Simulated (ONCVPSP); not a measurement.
# PBEsol ONCV dataset for La, scalar-relativistic all-electron reference.

Input for ONCVPSP 4.0.1:

```
# ATOM AND REFERENCE CONFIGURATION
# atsym  z   nc   nv     iexc    psfile
  La 57.00   11    2  -116133      upf
#
#   n    l    f
    1    0    2.00
    2    0    2.00
    2    1    6.00
    3    0    2.00
    3    1    6.00
    3    2   10.00
    4    0    2.00
    4    1    6.00
    4    2   10.00
    5    0    2.00
    5    1    6.00
    5    2    1.00
    6    0    1.00
#
# PSEUDOPOTENTIAL AND OPTIMIZATION
# lmax
    3
#
#   l,   rc,      ep,       ncon, nbas, qcut
    0    2.90    0.00    4    8    2.00
    1    2.55    0.04    4    8    3.30
    2    2.85    0.00    3    7    3.30
    3    2.75    0.14    4    7    4.60
#
# LOCAL POTENTIAL
# lloc, lpopt,  rc(5),   dvloc0
    4    5    2.20    3.00
#
# VANDERBILT-KLEINMAN-BYLANDER PROJECTORs
# l, nproj, debl
    0    2    0.50
    1    2    0.90
    2    1    3.00
    3    1    0.80
#
# MODEL CORE CHARGE
# icmod, fcfact, rcfact
    0    0.00    0.00
#
# LOG DERIVATIVE ANALYSIS
# epsh1, epsh2, depsh
   -2.00    5.00    0.02
#
# OUTPUT GRID
# rlmax, drl
    6.00    0.01
#
# TEST CONFIGURATIONS
# ncnf
    4
# nvcnf
#   n    l    f
    2
    5    2    1.00
    6    0    2.00
#
    2
    5    2    1.00
    6    0    0.00
#
    2
    5    2    1.00
    6    0    1.50
#
    3
    5    2    1.00
    6    0    0.00
    4    3    1.00
#
```

Command:

```bash
oncvpsp.x < La.dat > La.out
```

Output (shortened: citation, most of the input echo, consistency checks and plot data are left out):

```
ONCVPSP  (Optimized Norm-Conservinng Vanderbilt PSeudopotential)
scalar-relativistic version 4.0.1

#   n    l    f        energy (Ha)
    1    0    2.00    -1.4236882E+03
    2    0    2.00    -2.2683010E+02
    2    1    6.00    -2.0334729E+02
    3    0    2.00    -4.8678530E+01
    3    1    6.00    -4.1181035E+01
    3    2   10.00    -3.0403226E+01
    4    0    2.00    -9.9956633E+00
    4    1    6.00    -7.5570483E+00
    4    2   10.00    -4.0291858E+00
    5    0    2.00    -1.6458521E+00
    5    1    6.00    -1.0369715E+00
    5    2    1.00    -3.1344216E-01
    6    0    1.00    -3.0768502E-01

Reference configufation results
  iterations    24
  all-electron total energy (Ha)   -8.48978392D+03

Begin loop to  construct optimized pseudo wave functions
and semi-local pseudopoentials for all angular momenta

   Wellstate for l =  0  n =  7
     eigenvalue =   0.1923
     asymptotic potential =   0.6923
     half-point radius =  6.7008

Calculating optimized projector #   1

 for l=   0

    Fraction of norm inside rc  0.174336
    Optimizing pswf for qcut=   2.00 a_B^-1,  ecut=   2.00 Ha

optimize: ERROR ps0norm > uunorm, code will stop
```

The run stopped because the continuity conditions at rc already need more norm inside rc than the all-electron wave has, so norm conservation cannot be met.

The run took about 0.46 s on one core of a shared server CPU.
